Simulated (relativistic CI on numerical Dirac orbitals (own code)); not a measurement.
Radial Dirac CI calculation of Og+.

Command:

```sh
python run_levels.py task.json out
```

Input:

```
atom Og  Z=118  charge=1  electrons=117
nucleus A=295  rms_radius_fm=6.1352
hamiltonian dirac-coulomb  breit=on  qed=on  c_scale=1
orbitals kli  potential=per-configuration
slater_scale 1
correlation none
mixing on
grid step=0.0125 r_max=113.26
scf mixing=0.4 start=green max_iterations=150 tolerance=2e-08 node_fill=0.05
configurations
  [Rn] 5f14 6d10 7s2 7p5
  [Rn] 5f14 6d10 7s2 7p4 7d
end
```

Output:

```
SCF 1: [Rn] 5f14 6d10 7s2 7p5
 iter      energy (Ha)   residual   last orbital (Ha)
    1    -54753.450044   3.45e+00     -0.88079
    2    -54797.173713   1.68e+00     -0.58677
    3    -54804.556769   6.44e-01     -0.56199
    4    -54805.890530   5.23e-02     -0.59507
    5    -54805.891949   4.54e-02     -0.57552
    6    -54805.906969   1.13e-02     -0.58178
    7    -54805.910560   2.26e-03     -0.58557
    8    -54805.910091   3.86e-04     -0.58478
    9    -54805.910178   8.13e-05     -0.58484
   10    -54805.910192   1.15e-06     -0.58487
   11    -54805.910191   6.18e-07     -0.58487
   12    -54805.910191   5.01e-09     -0.58487
SCF 2: [Rn] 5f14 6d10 7s2 7p4 7d
 iter      energy (Ha)   residual   last orbital (Ha)
    1    -54753.483678   3.45e+00     -0.31198
    2    -54796.681824   1.68e+00     -0.23832
    3    -54804.082130   6.45e-01     -0.23581
    4    -54805.410885   5.64e-02     -0.24475
    5    -54805.415044   5.35e-02     -0.23741
    6    -54805.427606   1.84e-02     -0.23955
    7    -54805.433304   3.22e-03     -0.24110
    8    -54805.432665   3.81e-04     -0.24081
    9    -54805.432810   1.46e-04     -0.24083
   10    -54805.432780   2.66e-06     -0.24083
   11    -54805.432779   1.05e-06     -0.24083
   12    -54805.432779   7.03e-08     -0.24082
   13    -54805.432779   7.05e-09     -0.24082
orbital energies (Ha): 6s -8.4040  6p1/2 -6.6710  6p3/2 -3.9598  6d3/2 -1.8558  6d5/2 -1.6038  7s -1.4094  7p1/2 -0.9481  7p3/2 -0.5849
configuration averages (Ha): Dirac-Coulomb, Breit, QED
  7p5                         -54805.910191   98.990503   68.347784
  7p4 7d                      -54805.432779   98.988895   68.347555
levels: no., configuration, term, J, E (cm-1), weight
   1 7p5                    2P*  3/2              0.0  1.00
   2 7p4 7d                 4D   7/2          65798.2  0.50
   3 7p4 7d                 4D   3/2          66063.3  0.35
   4 7p4 7d                 4D   5/2          66257.2  0.49
   5 7p4 7d                 2P   1/2          66304.1  0.68
   6 7p4 7d                 4F   9/2          66853.0  0.70
   7 7p4 7d                 2F   7/2          69931.1  0.50
   8 7p4 7d                 4P   1/2          73018.4  0.52
   9 7p4 7d                 2D   3/2          75311.5  0.41
  10 7p4 7d                 2D   5/2          78554.5  0.46
  11 7p4 7d                 2D   3/2          84149.7  0.50
  12 7p4 7d                 2D   5/2          84839.4  0.66
  13 7p5                    2P*  1/2          89372.8  1.00
  14 7p4 7d                 4D   1/2         154659.4  0.81
lowest total energy -54638.707643 Ha
end: converged
```

Against the reference input this run has: end of the grid at 113.26 bohr. The reference run ends at -54638.707643 Ha with Breit and QED terms. The change (end of the grid at 113.26 bohr) leaves the energy and the levels as they were.

With so few configurations and no correlation, terms lie too far apart (by 10 to 50 % or more near neutrality), their order can be wrong, and levels of other configurations are missing.
